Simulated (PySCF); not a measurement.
# Ionisation energy of Np⁵⁴⁺ by level of theory

Np⁵⁴⁺ [Kr] 4d3 [4d3/2^3, M_J = 3/2] → Np⁵⁵⁺ [Kr] 4d2 [4d3/2^2, M_J = 2], as a difference of total energies. All numbers are calculated (PySCF 2.14, the two-component X2C-1e Hamiltonian, in an uncontracted even-tempered set (16 s from 8.6 bohr⁻², ratio 2.8; 14 p from 11 bohr⁻², ratio 2.8; 9 d from 11 bohr⁻², ratio 2.8; 3 f from 42 bohr⁻², ratio 3)). Correlated levels: [Ar] 3d10 frozen; the 90 highest virtual spinors dropped. "Screened" scales the spin-orbit matrix elements by Boettger's factors to mimic the two-electron term; Breit and QED terms are absent.

| method | ionisation energy (eV) |
| --- | --- |
| GHF (spin-free) | 3226.9 |
| GMP2 (spin-free) | 3226.7 |
| GHF (screened spin-orbit) | 3257.1 |
| GMP2 (screened spin-orbit) | 3257.6 |

Breit and QED terms and the two-electron picture change are absent.

The spin-free rows relax to the high-spin LS determinant and lack the spin-orbit shift.

The labels give the starting determinants; with spin-orbit coupling the two ends relaxed to ⟨J²⟩ = 3.75, ⟨L²⟩ = 7.65, ⟨S²⟩ = 2.22 and ⟨J²⟩ = 6.00, ⟨L²⟩ = 10.22, ⟨S²⟩ = 1.70.

For comparison: 3255 ± 5 eV (theoretical estimate listed by NIST; NIST Atomic Spectra Database, ionization energies).
